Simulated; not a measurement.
C₄H₆NO, charge -1, singlet, at a GFN2-xTB geometry (a state made from the parent by changing its charge) (a gas-phase anion, which may not be bound at this level); BHLYP/STO-3G run with an electronic-structure code.

Input for the program:
Input:
```yaml
crystal:
  periodic: [false, false, false]
  atoms:
    - {symbol: O, position_ang: [1.94574608, -0.64293243, -0.49752136]}
    - {symbol: C, position_ang: [0.76467374, -0.34890685, -0.25449092]}
    - {symbol: C, position_ang: [0.39748364, 1.11126077, 0.23529176]}
    - {symbol: C, position_ang: [-1.03841632, 0.95237089, 0.69813773]}
    - {symbol: C, position_ang: [-1.47494887, -0.36740426, 0.00178293]}
    - {symbol: N, position_ang: [-0.29452621, -1.09766790, -0.35253016]}
    - {symbol: H, position_ang: [0.48509318, 1.79318743, -0.61631695]}
    - {symbol: H, position_ang: [1.08203820, 1.44488564, 1.01748495]}
    - {symbol: H, position_ang: [-1.08243356, 0.82731291, 1.78409789]}
    - {symbol: H, position_ang: [-1.68815374, 1.78924854, 0.42315690]}
    - {symbol: H, position_ang: [-2.07245548, -0.13772769, -0.90271006]}
    - {symbol: H, position_ang: [-2.12112673, -0.97369554, 0.65784046]}
basis:
  gaussian:
    orbitals: STO-3G
hamiltonian:
  xc: {name: BHLYP}
total_charge: -1
```

**Question.** Write the output that the program gives for this input, abridged.

**Answer.** 
```
Functional definition: BHLYP
516 factors; integrals over basis functions are off by at most 4.1e-5 eV
mean field evaluation 1: about -7670.7116 eV, gradient 4.0e1 eV
mean field evaluation 2: about -7669.9540 eV, gradient 4.7e1 eV
mean field evaluation 4: about -7675.4179 eV, gradient 2.6e0 eV
mean field evaluation 8: about -7675.5587 eV, gradient 6.8e-2 eV
mean field evaluation 16: about -7675.5587 eV, gradient 2.1e-5 eV
mean field -7675.55871868 eV, -282.0715802311 hartree, gradient 2.1e-5 eV, S^2 0.000000; 0 other end points of the search recorded, 0 dependent functions left out
reference -7675.55883150 eV, -282.0715843771 hartree; 23, 23 occupied and 13, 13 virtual orbitals, 516 factors
Total energy: -7675.55883150 eV, -282.0715843771 hartree
```
